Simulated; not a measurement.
Born–Oppenheimer molecular dynamics of ClGaHO (4 atoms, charge -1, multiplicity 1). It starts at the highest image of a converged band. Of that band: Neighbouring images differ by up to 1.5 eV, so the band resolves the path poorly. A vibrational analysis at the climbing image gives one clearly imaginary mode, 1271i cm⁻¹: a first-order saddle point.

The calculation used UKS PBE0-D4/def2-SVP.

| Property | Result |
| --- | --- |
| ensemble | NVE (velocity Verlet) |
| time step | 0.5 fs |
| steps asked | 200 |
| starting velocities drawn for | 100 K |
| seed | 11747 |

Frames 2.5 fs apart, positions in Å, forces in eV/Å.

Velocities at 55.0 fs (Å/ps):

```
O 9.41 -15.60 6.59
Ga -0.95 5.21 -1.74
Cl -3.23 -5.28 0.94
H 30.29 73.21 -17.37
```

```xyz
4
Properties=species:S:1:pos:R:3:forces:R:3 time_fs=55.0 energy_less_start_eV=-0.811 T=3245
O -1.690 0.336 -0.435 3.60 -5.12 3.05
Ga 0.419 0.210 0.012 -0.65 0.62 -0.42
Cl 1.202 -2.083 0.910 -0.54 0.42 -0.23
H -1.311 -0.773 0.158 -2.42 4.08 -2.40
4
Properties=species:S:1:pos:R:3:forces:R:3 time_fs=57.5 energy_less_start_eV=-2.063 T=7948
O -1.659 0.288 -0.414 2.13 0.06 0.32
Ga 0.416 0.223 0.007 0.05 0.73 -0.40
Cl 1.194 -2.095 0.912 -0.55 0.53 -0.27
H -1.315 -0.484 0.049 -1.63 -1.32 0.34
4
Properties=species:S:1:pos:R:3:forces:R:3 time_fs=60.0 energy_less_start_eV=-1.741 T=6663
O -1.625 0.250 -0.397 -0.42 6.30 -3.90
Ga 0.413 0.237 0.002 0.17 0.61 -0.40
Cl 1.184 -2.107 0.914 -0.56 0.59 -0.28
H -1.339 -0.420 0.059 0.81 -7.51 4.59
4
Properties=species:S:1:pos:R:3:forces:R:3 time_fs=62.5 energy_less_start_eV=-1.399 T=5517
O -1.593 0.233 -0.393 3.05 -4.77 3.65
Ga 0.411 0.252 -0.003 -0.44 0.36 -0.40
Cl 1.174 -2.118 0.915 -0.57 0.57 -0.25
H -1.308 -0.771 0.313 -2.03 3.84 -2.99
4
Properties=species:S:1:pos:R:3:forces:R:3 time_fs=65.0 energy_less_start_eV=-0.919 T=3665
O -1.550 0.201 -0.377 2.11 -4.94 3.73
Ga 0.408 0.266 -0.009 -0.59 0.05 -0.27
Cl 1.162 -2.128 0.916 -0.57 0.58 -0.24
H -1.391 -0.925 0.411 -0.94 4.31 -3.21
4
Properties=species:S:1:pos:R:3:forces:R:3 time_fs=67.5 energy_less_start_eV=-2.198 T=8597
O -1.499 0.150 -0.346 0.88 -4.67 3.43
Ga 0.405 0.281 -0.014 -0.16 -0.12 -0.14
Cl 1.150 -2.137 0.916 -0.53 0.66 -0.26
H -1.532 -0.823 0.317 -0.19 4.13 -3.04
4
Properties=species:S:1:pos:R:3:forces:R:3 time_fs=70.0 energy_less_start_eV=-1.882 T=7492
O -1.444 0.086 -0.306 5.63 12.92 -7.85
Ga 0.401 0.296 -0.020 0.24 -0.40 0.06
Cl 1.137 -2.145 0.916 -0.44 0.72 -0.27
H -1.700 -0.554 0.095 -5.43 -13.24 8.06
4
Properties=species:S:1:pos:R:3:forces:R:3 time_fs=72.5 energy_less_start_eV=-2.573 T=10018
O -1.377 0.048 -0.281 -3.73 -2.83 1.43
Ga 0.398 0.310 -0.026 0.87 -0.78 0.39
Cl 1.123 -2.152 0.916 -0.29 0.74 -0.25
H -2.062 -0.706 0.120 3.16 2.87 -1.57
4
Properties=species:S:1:pos:R:3:forces:R:3 time_fs=75.0 energy_less_start_eV=-1.010 T=4020
O -1.318 0.007 -0.255 -6.22 -3.21 1.19
Ga 0.396 0.324 -0.032 1.71 -0.91 0.60
Cl 1.108 -2.157 0.915 -0.16 0.80 -0.25
H -2.314 -0.809 0.122 4.67 3.32 -1.54
4
Properties=species:S:1:pos:R:3:forces:R:3 time_fs=77.5 energy_less_start_eV=-1.496 T=5897
O -1.282 -0.047 -0.225 -7.34 -2.93 0.64
Ga 0.395 0.337 -0.036 2.31 -0.69 0.65
Cl 1.093 -2.161 0.914 -0.09 0.73 -0.22
H -2.287 -0.713 0.032 5.12 2.89 -1.07
4
Properties=species:S:1:pos:R:3:forces:R:3 time_fs=80.0 energy_less_start_eV=-1.823 T=6993
O -1.271 -0.110 -0.192 9.18 5.74 -1.64
Ga 0.396 0.349 -0.041 1.94 -0.53 0.52
Cl 1.078 -2.164 0.912 -0.06 0.68 -0.22
H -2.001 -0.470 -0.114 -11.05 -5.89 1.35
4
Properties=species:S:1:pos:R:3:forces:R:3 time_fs=82.5 energy_less_start_eV=-2.324 T=8994
O -1.237 -0.158 -0.163 -4.97 -0.87 -0.58
Ga 0.398 0.361 -0.045 2.31 -0.39 0.54
Cl 1.063 -2.165 0.910 0.05 0.66 -0.21
H -2.198 -0.462 -0.227 2.61 0.60 0.25
```

Of the whole run (100 fs, mean temperature of the second half 5965 K): The conserved energy wandered by up to 14.3 meV per atom (net -10.4 meV per atom), which is poor conservation. The system heated up, since it started high on the potential surface and ran downhill. A run of 0.1 ps of so small a system gives no equilibrium averages. The orbitals stay closed-shell, which can raise the energy where a bond breaks towards radicals; this wasn't checked here. Limits of this set-up: an anion without diffuse functions, the dipole of an ion depends on the origin.

The run took 5 min on 2 threads of Arm Neoverse V2, with other jobs on the host, peak memory 0.19 GiB.
